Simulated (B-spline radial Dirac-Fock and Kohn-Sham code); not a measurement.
Compton profile of Bk

System: atomic berkelium, [Rn] 5f9 7s1 7p1 (an excited configuration).

The run's input, task.json:

```json
{"items": [{
  "Z": 97,
  "q": 0,
  "cfg": [[1, 0, 2], [2, 0, 2], [2, 1, 6], [3, 0, 2], [3, 1, 6], [3, 2, 10], [4, 0, 2], [4, 1, 6], [4, 2, 10], [4, 3, 14], [5, 0, 2], [5, 1, 6], [5, 2, 10], [5, 3, 9], [6, 0, 2], [6, 1, 6], [7, 0, 1], [7, 1, 1]],
  "A": 247,
  "rrms": 5.8153,
  "do": ["scatter"],
  "s": [0.0, 0.05, 0.1, 0.15, 0.2, 0.25, 0.3, 0.35, 0.4, 0.45, 0.5, 0.6, 0.7, 0.8, 0.9, 1.0, 1.1, 1.2, 1.4, 1.6, 1.8, 2.0, 2.5, 3.0, 3.5, 4.0, 5.0, 6.0],
  "pz": [0, 0.1, 0.2, 0.3, 0.4, 0.5, 0.6, 0.8, 1.0, 1.2, 1.4, 1.6, 1.8, 2.0, 2.5, 3.0, 4.0, 5.0, 7.0, 10.0, 15.0, 20.0, 30.0, 40.0, 60.0, 100.0],
  "hv_scatter": [2000, 8047.8, 10000, 17479.3, 30000, 50000, 200000, 500000]
}]}
```

Command: `python xray_run.py task.json out`

The computed values come from a B-spline atomic structure program: the impulse approximation on Dirac-Fock orbitals of the configuration average with a finite nucleus. pz is in atomic units of momentum; subshell profiles are per electron, for a selection of subshells; open shells are spread over both j values by their weights.

```tsv
pz	J total	J 5p1/2	J 5f5/2	J 7s1/2	J 7p3/2
0	13.40	0.139	0.160	1.79	1.67
0.1	13.13	0.139	0.160	1.56	1.63
0.2	12.26	0.139	0.160	1.06	1.27
0.3	11.16	0.139	0.160	0.571	0.700
0.4	10.30	0.139	0.160	0.259	0.286
0.5	9.771	0.139	0.160	0.116	0.0968
0.6	9.414	0.139	0.159	0.0708	0.0338
0.8	8.799	0.138	0.159	0.0629	0.0171
1	8.140	0.137	0.157	0.0517	0.0158
1.2	7.500	0.134	0.153	0.0325	0.0114
1.4	6.947	0.131	0.147	0.0173	0.00687
1.6	6.494	0.126	0.140	0.00880	0.00378
1.8	6.120	0.120	0.131	0.00502	0.00202
2	5.798	0.113	0.121	0.00377	0.00115
2.5	5.073	0.0923	0.0949	0.00348	0.000653
3	4.374	0.0691	0.0704	0.00277	0.000633
4	3.200	0.0317	0.0342	0.000884	0.000335
5	2.497	0.0146	0.0146	0.000394	0.000112
7	1.828	0.0107	0.00269	0.000293	6.19e-05
10	1.170	0.00520	0.00161	5.67e-05	2.26e-05
15	0.5856	0.00111	0.000905	3.44e-05	6.63e-06
20	0.3371	0.000901	0.000306	7.91e-06	3.85e-06
30	0.1376	0.000134	3.02e-05	4.08e-06	< 1e-6
40	0.06699	6.37e-05	3.64e-06	1.56e-06	< 1e-6
60	0.02227	4.15e-05	< 1e-6	< 1e-6	< 1e-6
100	0.005451	6.92e-06	< 1e-6	< 1e-6	< 1e-6
```

J(0) = 13.40. The 7s1/2 subshell gives the largest part, 13 %.

Mean momentum ⟨p⟩ by subshell (a.u.): 1s1/2 124, 2s1/2 43.9, 2p1/2 56.7, 2p3/2 44.0, 3s1/2 21.5, 3p1/2 25.6, 3p3/2 21.8, 3d3/2 26.2, 3d5/2 25.1, 4s1/2 11.6, 4p1/2 13.0, 4p3/2 11.5, 4d3/2 13.0, 4d5/2 12.5, 4f5/2 13.8, 4f7/2 13.6, 5s1/2 5.89, 5p1/2 6.35, 5p3/2 5.61, 5d3/2 5.73, 5d5/2 5.51, 5f5/2 4.34, 5f7/2 4.20, 6s1/2 2.44, 6p1/2 2.47, 6p3/2 2.02, 7s1/2 0.597, 7p1/2 0.475, 7p3/2 0.417.
